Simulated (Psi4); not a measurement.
CCl3, charge +1, singlet, geometry from GFN2-xTB (a state made from the parent by changing its charge); Psi4 1.11 with R2SCAN/STO-3G.

The Psi4 input:
```
memory 2 GB

molecule mol {
1 1
  Cl   -1.081069   -1.259579    0.051182
  C     0.000502    0.000652    0.025198
  Cl    1.631838   -0.306943   -0.027559
  Cl   -0.550947    1.566291   -0.032517
}

set basis sto-3g
set reference rks
set scf_type pk
set puream true
set d_convergence 1e-8
set dft_radial_points 99
set dft_spherical_points 590

energy('r2scan')
print_variables()
```

What the program printed (banner, timings and long lists left out):

```
   => Loading Basis Set <=

    Name: STO-3G
    Role: ORBITAL
    Keyword: BASIS

         ---------------------------------------------------------
                                   SCF
               by Justin Turney, Rob Parrish, Andy Simmonett
                          and Daniel G. A. Smith
                              RKS Reference
         ---------------------------------------------------------

  ==> Geometry <==

    Molecular point group: c1
    Full point group: C1

    Geometry (in Angstrom), charge = 1, multiplicity = 1:

       Center              X                  Y                   Z               Mass
    ------------   -----------------  -----------------  -----------------  -----------------
         CL          -1.081067285333    -1.259576828993     0.051255879309    34.968852682000
         C            0.000503714667     0.000654171007     0.025271879309    12.000000000000
         CL           1.631839714667    -0.306940828993    -0.027485120691    34.968852682000
         CL          -0.550945285333     1.566293171007    -0.032443120691    34.968852682000

  Running in c1 symmetry.

  Rotational constants: A =      0.11653  B =      0.11653  C =      0.05827 [cm^-1]
  Rotational constants: A =   3493.38844  B =   3493.38611  C =   1746.79687 [MHz]
  Nuclear repulsion =  256.997836029973143

  Charge       = 1
  Multiplicity = 1
  Electrons    = 56
  Nalpha       = 28
  Nbeta        = 28

  ==> Algorithm <==

  SCF Algorithm Type is PK.
  DIIS enabled.
  MOM disabled.
  Fractional occupation disabled.
  Guess Type is SAD.
  Energy threshold   = 1.00e-06
  Density threshold  = 1.00e-08
  Integral threshold = 1.00e-12

  ==> Primary Basis <==

  Basis Set: STO-3G
    Blend: STO-3G
    Number of shells: 18
    Number of basis functions: 32
    Number of Cartesian functions: 32
    Spherical Harmonics?: true
    Max angular momentum: 1

  ==> DFT Potential <==

   => LibXC <=

    Version 7.1.2
    S. Lehtola, C. Steigemann, M. J. T. Oliveira, and M. A. L. Marques,  SoftwareX 7, 1–5 (2018) (10.1016/j.softx.2017.11.002)

   => Composite Functional: R2SCAN <=

    r2SCAN Meta-GGA XC Functional  (0.1021/acs.jpclett.0c02405)
    J. W. Furness, A. D. Kaplan, J. Ning, J. P. Perdew, J. Sun  J. Phys. Chem. Lett.  11, 8208–8215, 2020

    Deriv               =              1
    GGA                 =           TRUE
    Meta                =           TRUE

    Exchange Hybrid     =          FALSE
    MP2 Hybrid          =          FALSE

   => Exchange Functionals <=

    1.0000   XC_MGGA_X_R2SCAN

   => Correlation Functionals <=

    1.0000   XC_MGGA_C_R2SCAN

   => LibXC Density Thresholds  <==

    XC_MGGA_C_R2SCAN:  1.00E-15
    XC_MGGA_X_R2SCAN:  1.00E-11

   => Molecular Quadrature <=

    Radial Scheme          =       TREUTLER
    Pruning Scheme         =           NONE
    Nuclear Scheme         =       TREUTLER

    Blocking Scheme        =         OCTREE
    BS radius alpha        =              1
    Pruning alpha          =              1
    Radial Points          =             99
    Spherical Points       =            590
    Total Points           =         202749
    Total Blocks           =           1554
    Max Points             =            256
    Max Functions          =             28
    Weights Tolerance      =       1.00E-15

  ==> Integral Setup <==

  Using in-core PK algorithm.
   Calculation information:
      Number of atoms:                   4
      Number of AO shells:              18
      Number of primitives:             54
      Number of atomic orbitals:        32
      Number of basis functions:        32

      Integral cutoff                 1.00e-12
      Number of threads:                 1

  Performing in-core PK
  Using 279312 doubles for integral storage.
  We computed 9984 shell quartets total.
  Whereas there are 14706 unique shell quartets.

  ==> DiskJK: Disk-Based J/K Matrices <==

    J tasked:                  Yes
    K tasked:                   No
    wK tasked:                  No
    Schwarz Cutoff:          1E-12

  Minimum eigenvalue in the overlap matrix is 2.8610010634E-01.
  Reciprocal condition number of the overlap matrix is 1.4774892325E-01.
    Using symmetric orthogonalization.

  ==> Pre-Iterations <==

  SCF Guess: Superposition of Atomic Densities via on-the-fly atomic UHF (no occupation information).

   -------------------------
    Irrep   Nso     Nmo
   -------------------------
     A         32      32
   -------------------------
    Total      32      32
   -------------------------

  ==> Iterations <==

                        Total Energy        Delta E     RMS |[F,P]|

   @RKS iter SAD: -1402.78981360013245   -1.40279e+03   0.00000e+00
   @RKS iter   1: -1402.52219762903565    2.67616e-01   1.92955e-02 ADIIS/DIIS
   @RKS iter   2: -1401.63052580101885    8.91672e-01   4.01642e-02 ADIIS/DIIS
   @RKS iter   3: -1402.78951638318699   -1.15899e+00   3.92565e-03 ADIIS/DIIS
   @RKS iter   4: -1402.79911214596473   -9.59576e-03   1.59168e-04 ADIIS/DIIS
   @RKS iter   5: -1402.79912782446172   -1.56785e-05   3.57386e-05 DIIS
   @RKS iter   6: -1402.79912864607968   -8.21618e-07   8.89151e-07 DIIS
   @RKS iter   7: -1402.79912864652465   -4.44970e-10   2.73450e-07 DIIS
   @RKS iter   8: -1402.79912864662242   -9.77707e-11   3.47438e-08 DIIS
   @RKS iter   9: -1402.79912864662401   -1.59162e-12   2.31090e-09 DIIS
  Energy and wave function converged.

  ==> Post-Iterations <==

   Electrons on quadrature grid:
      Ntotal   =   55.9999998970 ; deviation = -1.030e-07

    Orbital Energies [Eh]
    ---------------------

    Doubly Occupied:

[...]
      28A     -0.533323

    Virtual:

[...]
      32A     -0.133816

    Final Occupation by Irrep:
              A
    DOCC [    28 ]
    NA   [    28 ]
    NB   [    28 ]

  @RKS Final Energy: -1402.79912864662401

   => Energetics <=

    Nuclear Repulsion Energy =            256.9978360299731435
    One-Electron Energy =               -2430.7111235297275016
    Two-Electron Energy =                 860.1459745067713811
    DFT Exchange-Correlation Energy =     -89.2318156536411635
    Empirical Dispersion Energy =           0.0000000000000000
    VV10 Nonlocal Energy =                  0.0000000000000000
    Total Energy =                      -1402.7991286466240126

Computation Completed

Properties will be evaluated at   0.000000,   0.000000,   0.000000 [a0]

Properties computed using the SCF density matrix

 Multipole Moments:

 ------------------------------------------------------------------------------------
     Multipole            Electronic (a.u.)      Nuclear  (a.u.)        Total (a.u.)
 ------------------------------------------------------------------------------------

 L = 1.  Multiply by 2.5417464519 to convert [e a0] to [Debye]
 Dipole X            :          0.0000885            0.0001582            0.0002467
 Dipole Y            :          0.0001116            0.0002055            0.0003171
 Dipole Z            :          0.0043835            0.0079390            0.0123224
 Magnitude           :                                                    0.0123290

 ------------------------------------------------------------------------------------

  Variable Map:
  ----------------------------------------------------------------------------
[...]
  Array Variable Map:
  ----------------------------------------------------------------------------
[...]
[...]
```
